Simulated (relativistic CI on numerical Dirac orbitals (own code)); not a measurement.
# Calculated levels, Cn LX

Method of calculation: Dirac-Coulomb-Breit CI, KLI orbitals optimised for each configuration, model QED (radiative potential, 1s self-energy scaled to tabulated hydrogen-like ionisation energies up to Z = 110 and extrapolated), unscaled Slater integrals (own radial code, finite nucleus).

CI space (outside the closed core [Ar] 3d10 4p6 4d10): 4s²4f⁷, 4s²4f⁶5s, 4s²4f⁵5s², 4s4f⁸, 4f⁹, 4f⁷5s². Levels of other configurations are missing.

The lowest level is 4s²4f⁷ ⁴D°7/2, with 20 % of that term; Hund's rules for 4s²4f⁷ give ⁸S° with J = 7/2, of which the calculation keeps J, while another term leads.

```tsv
No.	Configuration	Term	J	E (cm⁻¹)	%	Next component (%)
1	4s²4f⁷	⁴D°	7/2	0	20	17 ²F°
2	4s²4f⁷	⁶P°	7/2	261307	25	20 ⁴H°
3	4s²4f⁷	⁴H°	9/2	323854	23	19 ⁴G°
4	4s²4f⁷	⁴F°	5/2	326711	21	20 ⁴D°
5	4s²4f⁷	⁴K°	17/2	336829	28	27 ²L°
6	4s²4f⁷	²H°	11/2	365765	22	17 ⁴G°
7	4s²4f⁷	²F°	7/2	369182	18	17 ⁴D°
8	4s²4f⁷	²I°	13/2	372418	25	19 ⁴H°
9	4s²4f⁷	²G°	9/2	390207	19	17 ⁴G°
10	4s²4f⁷	⁴S°	3/2	391722	20	17 ²P°
11	4s²4f⁷	⁴I°	15/2	402212	22	20 ²K°
12	4s²4f⁷	⁴H°	11/2	428583	20	17 ²H°
13	4s²4f⁷	⁴D°	5/2	437129	20	16 ⁴F°
14	4s²4f⁷	⁴H°	13/2	447422	20	20 ²I°
15	4s²4f⁷	²G°	7/2	461277	20	20 ⁴G°
16	4s²4f⁷	⁴D°	3/2	480215	29	21 ⁴F°
17	4s²4f⁷	²H°	9/2	503552	23	23 ²G°
18	4s²4f⁷	⁴D°	1/2	504056	58	24 ²P°
19	4s²4f⁷	⁸S°	7/2	563861	31	16 ²F°
20	4s²4f⁷	²F°	5/2	580177	36	25 ⁴G°
21	4s²4f⁷	⁶D°	9/2	616233	26	23 ⁶I°
22	4s²4f⁷	⁶I°	17/2	626419	32	23 ⁴N°
23	4s²4f⁷	⁶P°	5/2	638453	33	17 ⁴G°
24	4s²4f⁷	⁶I°	11/2	640675	35	18 ⁴H°
25	4s²4f⁷	⁶I°	15/2	650533	31	25 ⁴K°
26	4s²4f⁷	⁶D°	7/2	654401	25	16 ⁶I°
27	4s²4f⁷	⁶I°	13/2	656137	35	15 ⁴H°
28	4s²4f⁷	²O°	23/2	661240	45	31 ⁴N°
29	4s²4f⁷	²M°	19/2	665036	31	29 ⁴N°
30	4s²4f⁷	⁶F°	3/2	671576	17	16 ⁶D°
31	4s²4f⁷	⁴H°	13/2	684172	30	22 ⁴L°
32	4s²4f⁷	⁴K°	11/2	688332	22	21 ⁴G°
33	4s²4f⁷	⁶D°	1/2	689105	43	22 ⁴P°
34	4s²4f⁷	⁴G°	9/2	690398	24	20 ⁴H°
35	4s²4f⁷	⁶G°	7/2	691073	28	14 ⁴D°
36	4s²4f⁷	²N°	21/2	691209	30	26 ⁴N°
37	4s²4f⁷	⁶P°	3/2	702074	32	20 ²D°
38	4s²4f⁷	⁴L°	15/2	703327	27	17 ²K°
39	4s²4f⁷	⁴H°	11/2	705708	33	23 ⁴I°
40	4s²4f⁷	²F°	5/2	708031	20	19 ⁴D°
41	4s²4f⁷	²G°	9/2	718145	18	16 ⁶G°
42	4s²4f⁷	⁶G°	11/2	722203	21	21 ⁴K°
43	4s²4f⁷	⁴K°	15/2	723152	26	22 ²K°
44	4s²4f⁷	⁴G°	7/2	724388	34	17 ⁴H°
45	4s²4f⁷	²I°	13/2	727062	17	14 ⁴H°
46	4s²4f⁷	⁴I°	15/2	728218	27	23 ²K°
47	4s²4f⁷	²H°	9/2	731552	35	25 ⁴I°
48	4s²4f⁷	⁴D°	5/2	731655	19	15 ⁴G°
49	4s²4f⁷	²M°	19/2	733087	33	23 ⁴L°
50	4s²4f⁷	²L°	17/2	734360	36	27 ²M°
51	4s²4f⁷	²I°	13/2	741461	45	21 ⁴I°
52	4s²4f⁷	⁴L°	17/2	742178	36	29 ⁴K°
53	4s²4f⁷	⁴H°	9/2	751640	28	15 ⁴G°
54	4s²4f⁷	²K°	13/2	753567	20	20 ²I°
55	4s²4f⁷	⁴H°	11/2	753787	27	18 ⁴I°
56	4s²4f⁷	⁴D°	3/2	754399	32	25 ⁴F°
57	4s²4f⁷	⁴F°	7/2	759817	24	15 ²F°
58	4s²4f⁷	²F°	5/2	762908	41	40 ⁴G°
59	4s²4f⁷	⁴D°	1/2	767722	48	35 ²P°
60	4s²4f⁷	⁴F°	3/2	770989	28	23 ⁴D°
61	4s²4f⁷	⁴H°	7/2	772708	28	17 ⁴F°
62	4s²4f⁷	²I°	13/2	781696	19	18 ²K°
63	4s²4f⁷	²I°	11/2	781753	24	21 ²H°
64	4s²4f⁷	⁴K°	15/2	785361	29	26 ²K°
65	4s²4f⁷	⁴D°	5/2	785609	41	19 ⁴P°
66	4s²4f⁷	²G°	7/2	789475	33	22 ⁴G°
67	4s²4f⁷	²L°	17/2	795632	31	29 ²M°
68	4s²4f⁷	⁴G°	9/2	798238	28	26 ²G°
69	4s²4f⁷	²M°	19/2	804846	44	33 ⁴L°
70	4s²4f⁷	⁴G°	11/2	815263	29	21 ²H°
```

Energies count from the lowest computed level; ° marks odd parity.

The mean weight of the leading LS term, summed over parents, in these 70 levels is 29 %, and that of the leading jj configuration (from the same eigenvectors) 95 %, so jj coupling describes them better and the LS labels are nominal.

At this charge energies of transitions that change n are usually good to better than 1 %, and those within a shell (Δn = 0) to a few per cent.

LS names give the leading component of a level, which can be under half, so a name can repeat, a term be missing and a line seem to break the LS rules.

Timing: the calculation behind this needed 1.4 s (wall time) on one thread (processor not recorded).
